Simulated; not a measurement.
Born–Oppenheimer molecular dynamics of CH9BSSi2 (14 atoms, charge 0, multiplicity 1). It starts from a relaxed structure.

The calculation used an electronic-structure code, RKS PBE0-D4/STO-3G.

| Item | Value |
| --- | --- |
| ensemble | NVE (Milne-controlled integrator) |
| time step | 0.5 fs |
| steps asked | 480 |
| starting velocities drawn for | 1000 K |
| masses | H 10 u |
| seed | 844593 |

Frames 5 fs apart, positions in Å, forces in eV/Å.

Velocities at 45.0 fs (Å/ps):

```
B -4.91 -7.98 -4.94
Si 1.27 1.19 2.83
S 1.36 0.35 2.37
Si 6.74 1.19 -0.37
C -8.80 9.75 2.27
H -2.20 2.89 7.62
H -0.99 6.27 -12.64
H 3.91 -2.05 3.52
H -7.71 -2.02 -3.45
H -12.18 -1.47 -5.85
H 4.56 -1.16 -6.85
H -8.42 2.00 4.76
H 11.18 -7.97 -5.88
H 0.89 -7.39 6.88
```

```xyz
14
Properties=species:S:1:pos:R:3:forces:R:3 time_fs=45.0 energy_less_start_eV=0.734 T=527
B -0.935 1.610 1.634 0.58 0.92 1.82
Si -1.296 0.507 0.044 -0.34 -0.24 -1.10
S -1.298 1.566 -1.860 0.68 0.15 0.76
Si 0.007 -1.397 -0.170 0.07 3.09 1.01
C 1.816 -1.077 -0.434 0.98 -0.24 0.41
H 0.087 2.308 1.766 -1.55 -1.05 -0.40
H -1.677 1.623 2.646 1.11 -0.13 -1.84
H -2.701 0.068 0.048 0.65 0.03 0.20
H -0.028 2.086 -1.765 -0.58 -0.31 0.06
H -0.478 -2.155 -1.210 -0.61 -1.10 -1.66
H -0.237 -2.086 0.992 -0.16 -1.31 1.79
H 2.378 -2.033 -0.544 -0.27 0.82 0.13
H 2.396 -0.365 0.179 -0.68 -0.83 0.86
H 1.868 -0.547 -1.349 0.14 0.20 -2.05
14
Properties=species:S:1:pos:R:3:forces:R:3 time_fs=50.0 energy_less_start_eV=0.724 T=533
B -0.948 1.585 1.629 1.68 1.69 0.96
Si -1.290 0.511 0.053 0.04 -0.59 -1.28
S -1.290 1.567 -1.845 -0.96 -0.42 0.50
Si 0.037 -1.379 -0.170 -2.63 1.57 -0.07
C 1.788 -1.040 -0.417 2.31 -1.89 0.02
H 0.057 2.308 1.798 -1.47 -1.25 -0.59
H -1.672 1.652 2.565 -0.01 -0.32 -0.40
H -2.675 0.058 0.068 0.30 -0.05 0.13
H -0.067 2.074 -1.781 0.97 0.29 0.24
H -0.542 -2.170 -1.253 0.52 0.27 0.09
H -0.216 -2.108 0.980 -0.04 -1.07 1.50
H 2.331 -2.011 -0.519 -0.36 0.73 0.07
H 2.444 -0.410 0.163 -0.51 0.25 1.46
H 1.874 -0.577 -1.346 0.15 0.79 -2.63
14
Properties=species:S:1:pos:R:3:forces:R:3 time_fs=55.0 energy_less_start_eV=0.729 T=530
B -0.927 1.594 1.642 0.91 0.14 -1.47
Si -1.285 0.511 0.051 0.72 -0.13 -0.54
S -1.290 1.566 -1.827 -1.77 -0.56 0.15
Si 0.046 -1.349 -0.169 -3.57 -0.51 0.19
C 1.802 -1.034 -0.403 1.00 0.49 -2.29
H -0.006 2.281 1.816 0.53 0.01 -0.29
H -1.669 1.674 2.476 -1.45 -0.20 1.43
H -2.642 0.046 0.091 -0.23 -0.17 0.10
H -0.085 2.069 -1.791 1.69 0.55 0.31
H -0.594 -2.180 -1.294 1.30 1.15 1.20
H -0.196 -2.154 1.002 0.19 -0.08 0.17
H 2.278 -1.977 -0.492 0.81 -1.50 -0.19
H 2.480 -0.450 0.181 -0.29 0.81 1.44
H 1.884 -0.591 -1.400 0.18 0.00 -0.20
14
Properties=species:S:1:pos:R:3:forces:R:3 time_fs=60.0 energy_less_start_eV=0.838 T=459
B -0.892 1.604 1.627 -2.27 -1.79 -1.70
Si -1.273 0.509 0.045 0.81 0.23 0.07
S -1.301 1.561 -1.808 -0.70 0.12 -0.26
Si 0.026 -1.322 -0.167 -2.01 -1.80 0.51
C 1.835 -1.020 -0.430 -0.62 1.55 -1.75
H -0.054 2.255 1.829 3.19 1.90 0.26
H -1.696 1.690 2.416 -1.13 -0.20 1.11
H -2.614 0.031 0.116 -0.50 -0.17 0.10
H -0.066 2.075 -1.794 0.58 0.07 0.29
H -0.616 -2.163 -1.309 1.38 1.33 1.45
H -0.172 -2.202 1.029 0.27 0.79 -0.84
H 2.243 -1.976 -0.470 1.28 -2.46 -0.40
H 2.507 -0.473 0.231 -0.75 0.57 0.37
H 1.899 -0.603 -1.461 0.48 -0.12 0.80
14
Properties=species:S:1:pos:R:3:forces:R:3 time_fs=65.0 energy_less_start_eV=0.685 T=559
B -0.897 1.584 1.579 -1.44 0.33 0.71
Si -1.255 0.509 0.039 -0.18 -0.19 -0.07
S -1.317 1.557 -1.791 0.76 0.91 -0.65
Si -0.010 -1.309 -0.160 0.55 -1.88 0.58
C 1.859 -0.984 -0.487 -0.56 -1.78 1.45
H -0.035 2.268 1.845 1.50 0.54 -0.18
H -1.750 1.702 2.381 -0.07 -0.36 -0.01
H -2.597 0.012 0.144 -0.31 -0.02 0.01
H -0.034 2.083 -1.790 -0.87 -0.51 0.24
H -0.606 -2.116 -1.290 0.88 0.85 0.93
H -0.141 -2.233 1.037 0.17 1.12 -1.13
H 2.235 -2.025 -0.458 0.24 0.38 -0.59
H 2.516 -0.482 0.289 -1.42 0.15 -1.24
H 1.925 -0.617 -1.508 0.74 0.47 -0.03
14
Properties=species:S:1:pos:R:3:forces:R:3 time_fs=70.0 energy_less_start_eV=0.909 T=414
B -0.933 1.571 1.546 0.96 2.64 2.48
Si -1.239 0.507 0.032 -1.22 -0.66 -0.22
S -1.329 1.560 -1.778 1.31 1.20 -0.89
Si -0.042 -1.312 -0.148 2.86 -0.79 0.84
C 1.872 -0.980 -0.519 -0.83 -3.00 2.28
H 0.019 2.293 1.857 -0.99 -1.23 -0.85
H -1.806 1.704 2.347 0.31 -0.35 -0.36
H -2.587 -0.008 0.172 0.00 0.14 -0.15
H -0.021 2.079 -1.780 -1.39 -0.67 0.19
H -0.576 -2.050 -1.250 -0.01 -0.23 -0.40
H -0.106 -2.238 1.019 -0.04 0.84 -0.71
H 2.235 -2.069 -0.460 -0.15 1.79 -0.70
H 2.492 -0.487 0.319 -1.42 -0.05 -1.95
H 1.968 -0.621 -1.552 0.61 0.38 0.44
14
Properties=species:S:1:pos:R:3:forces:R:3 time_fs=75.0 energy_less_start_eV=0.773 T=501
B -0.951 1.610 1.562 1.54 1.69 1.11
Si -1.233 0.500 0.024 -1.26 -0.04 0.72
S -1.331 1.571 -1.772 0.69 0.87 -0.90
Si -0.051 -1.322 -0.129 3.90 0.75 0.71
C 1.867 -1.029 -0.513 -1.24 -0.56 -0.33
H 0.053 2.293 1.849 -1.54 -1.19 -0.62
H -1.856 1.700 2.307 0.17 0.03 0.12
H -2.578 -0.024 0.196 0.07 0.20 -0.25
H -0.039 2.060 -1.766 -0.76 -0.39 0.16
H -0.546 -1.989 -1.220 -0.77 -1.24 -1.71
H -0.072 -2.223 0.985 -0.25 -0.02 0.36
H 2.233 -2.075 -0.478 0.29 0.55 -0.39
H 2.435 -0.493 0.304 -0.80 -0.12 -1.30
H 2.025 -0.617 -1.583 -0.05 -0.51 2.33
14
Properties=species:S:1:pos:R:3:forces:R:3 time_fs=80.0 energy_less_start_eV=0.655 T=578
B -0.939 1.684 1.601 -0.31 -1.02 -1.13
Si -1.236 0.494 0.022 -0.51 1.03 1.66
S -1.329 1.588 -1.773 -0.80 0.08 -0.67
Si -0.027 -1.325 -0.106 2.81 1.31 -1.07
C 1.839 -1.088 -0.510 -0.95 2.15 -1.77
H 0.054 2.267 1.829 -0.20 0.10 0.16
H -1.902 1.696 2.269 0.34 0.50 0.51
H -2.568 -0.036 0.215 -0.11 0.13 -0.24
H -0.073 2.033 -1.747 0.74 0.18 0.14
H -0.533 -1.955 -1.228 -0.74 -1.15 -1.33
H -0.044 -2.210 0.960 -0.33 -0.95 1.47
H 2.239 -2.070 -0.505 0.91 -1.38 -0.04
H 2.359 -0.502 0.260 -0.03 -0.03 -0.19
H 2.080 -0.625 -1.561 -0.81 -0.95 2.49
14
Properties=species:S:1:pos:R:3:forces:R:3 time_fs=85.0 energy_less_start_eV=0.701 T=548
B -0.934 1.736 1.618 -2.28 -2.68 -1.98
Si -1.245 0.496 0.034 0.22 1.43 1.52
S -1.332 1.606 -1.778 -1.69 -0.54 -0.24
Si 0.019 -1.319 -0.091 -0.09 0.45 -2.58
C 1.794 -1.113 -0.538 1.09 0.44 -0.30
H 0.050 2.242 1.811 1.20 1.08 0.68
H -1.938 1.704 2.243 0.75 0.80 0.54
H -2.560 -0.045 0.228 -0.34 0.01 -0.17
H -0.091 2.009 -1.726 1.69 0.53 0.12
H -0.536 -1.948 -1.266 -0.19 -0.42 0.17
H -0.024 -2.217 0.968 -0.23 -0.86 1.35
H 2.264 -2.091 -0.533 0.25 -0.37 0.18
H 2.282 -0.511 0.210 0.57 0.20 0.74
H 2.118 -0.653 -1.485 -0.96 -0.07 -0.02
14
Properties=species:S:1:pos:R:3:forces:R:3 time_fs=90.0 energy_less_start_eV=0.919 T=408
B -0.972 1.735 1.593 -0.17 -1.39 -1.10
Si -1.252 0.509 0.058 0.31 0.72 0.33
S -1.346 1.621 -1.786 -0.62 -0.49 0.36
Si 0.065 -1.309 -0.097 -2.99 -1.05 -2.06
C 1.770 -1.131 -0.569 2.39 -2.10 2.44
H 0.069 2.239 1.808 -0.43 0.29 0.32
H -1.958 1.731 2.230 0.48 0.78 0.61
H -2.560 -0.054 0.236 -0.31 -0.05 -0.14
H -0.071 1.996 -1.701 0.75 0.28 -0.03
H -0.545 -1.952 -1.301 0.21 0.10 1.14
H -0.009 -2.243 1.006 -0.04 0.21 0.06
H 2.294 -2.121 -0.557 -0.55 0.87 0.33
H 2.218 -0.516 0.177 1.03 0.27 1.33
H 2.134 -0.681 -1.412 -0.05 1.54 -3.59
14
Properties=species:S:1:pos:R:3:forces:R:3 time_fs=95.0 energy_less_start_eV=1.003 T=353
B -1.014 1.704 1.547 1.87 0.88 1.08
Si -1.256 0.527 0.084 -0.10 -0.84 -1.51
S -1.365 1.631 -1.790 1.05 -0.21 0.93
Si 0.086 -1.308 -0.120 -3.83 -1.87 -0.62
C 1.793 -1.181 -0.561 2.32 0.36 0.61
H 0.077 2.244 1.812 -1.97 -0.60 -0.26
H -1.967 1.776 2.231 0.36 0.55 0.34
H -2.567 -0.064 0.242 -0.04 0.02 -0.16
H -0.035 1.991 -1.678 -0.80 -0.08 -0.26
H -0.549 -1.954 -1.310 0.24 0.16 1.14
H 0.005 -2.264 1.046 -0.03 1.08 -1.07
H 2.314 -2.135 -0.574 0.08 -0.15 0.55
H 2.179 -0.514 0.176 1.36 0.00 1.49
H 2.146 -0.677 -1.414 -0.51 0.69 -2.27
14
Properties=species:S:1:pos:R:3:forces:R:3 time_fs=100.0 energy_less_start_eV=0.950 T=387
B -1.020 1.691 1.524 1.21 1.80 2.48
Si -1.261 0.539 0.098 -0.36 -1.96 -2.55
S -1.377 1.641 -1.788 1.79 -0.08 1.19
Si 0.077 -1.321 -0.149 -1.78 -1.37 0.70
C 1.856 -1.221 -0.540 -0.17 3.89 -1.61
H 0.042 2.236 1.811 -1.46 -0.52 -0.35
H -1.965 1.834 2.239 0.70 0.25 -0.20
H -2.575 -0.073 0.243 0.16 0.14 -0.14
H -0.017 1.984 -1.660 -1.48 -0.20 -0.39
H -0.548 -1.954 -1.293 -0.15 -0.29 0.27
H 0.017 -2.261 1.062 -0.19 1.24 -1.48
H 2.337 -2.154 -0.577 1.10 -1.58 0.58
H 2.172 -0.513 0.209 1.49 -0.44 0.99
H 2.146 -0.659 -1.469 -0.86 -0.90 0.51
```

Of the whole run (240 fs, mean temperature of the second half 646 K): The conserved energy stayed within 0.0031 meV per atom of its start (net change -0.0025 meV per atom), so the integration is sound. A run of 0.24 ps of so small a system gives no equilibrium averages. Limits of this set-up: minimal basis.

The run took 17 min on 1 thread of Arm Neoverse V2, on a shared host, peak memory 0.1 GiB.
